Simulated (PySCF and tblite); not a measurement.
The numbers below are computed, except where a source is named.
C₉H₁₂, numbered as in [CH3:1][CH2:2][c:3]1[cH:4][cH:5][cH:6][cH:7][c:8]1[CH3:9].

Search: ETKDG and KDG, MMFF94s, GFN2-xTB, 60 starts; geometries at GFN2-xTB. Free energies are PBE0-D3(BJ)/6-31G* single points with GFN2-xTB rigid-rotor and vibrational terms (modes under about 100 cm⁻¹ blended into free rotors). Symmetry numbers and mirror images are counted. Conformers within 2.5 kcal/mol (GFN2-xTB free energy) were kept, 6 at most. Codes: tblite and PySCF.

Torsions listed: C1–C2–C3–C4. Of a mirror pair one member is shown.

```csv
conformer,shape,symmetry
1,-87°,C1 (pair)
2,0°,Cs
```

Q: Which of these conformers is the most populated at 298.15 K, and with what share?

A: Conformer 1, about 81 %.

Q: Give the DFT energies and free energies relative to the lowest, and all weights.

A: 
```csv
conformer,shape,E(DFT) kcal/mol,G(298.15 K) kcal/mol,weight %
1,-87°,0.00,0.00,81.3
2,0°,0.30,0.87,18.7
```

Q: How does its share change from 250 K to 350 K?

A: From 83 % to 80 %; the mixing entropy goes from 2.06 to 2.09 cal/(mol K).

The run behind this (21 atoms in its input) took 45 s of wall time on one thread of Arm Neoverse V1. The host was shared, so the time is rough.
